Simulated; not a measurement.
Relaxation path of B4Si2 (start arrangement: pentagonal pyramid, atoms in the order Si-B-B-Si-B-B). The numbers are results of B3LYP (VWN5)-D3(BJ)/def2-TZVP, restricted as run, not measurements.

```xyz
6

Si     1.5760     0.0000    -0.1637
B      0.4870     1.4988    -0.1637
B     -1.2750     0.9263    -0.1637
Si    -1.2750    -0.9263    -0.1637
B      0.4870    -1.4988    -0.1637
B      0.0000     0.0000     0.8183
```
Charge 0, spin multiplicity 1.

Energy above the end point at the optimiser's evaluations (trial steps that it rejected included):

```
evaluation | kcal/mol
        1 | ############################## 103.24
        2 | ################ 54.19
        3 | ######## 27.14
        4 | ######## 27.46
        5 | ###### 21.48
        6 | ##### 16.19
        7 | #### 12.11
        8 | ### 8.78
        9 | # 2.58
       10 |  0.63
       11 |  0.13
       12 |  0.04
       13 |  0.00
       14 |  0.00
       15 |  0.00
       16 |  0.00
```

Distances along the way (Å):

| evaluation | Si1–B6 | B2–B5 |
|---|---|---|
| 1 | 1.86 | 3.00 |
| 4 | 2.19 | 2.59 |
| 7 | 2.27 | 2.53 |
| 10 | 2.81 | 1.90 |
| 13 | 2.83 | 1.91 |
| 16 | 2.84 | 1.91 |

Outcome: the atoms rearrange to a network that is three-dimensional, 10 bonds (1 B with 3 neighbours, 3 B with 4 neighbours, 1 Si with 2 neighbours, 1 Si with 3 neighbours); minimum (C1). The multiplicity was held at 1; other spin states were not compared, and one may lie lower. Another start of this set ends 15.7 kcal/mol lower at this level (planar, 9 bonds (2 B with 3 neighbours, 2 B with 4 neighbours, 2 Si with 2 neighbours); C2h).
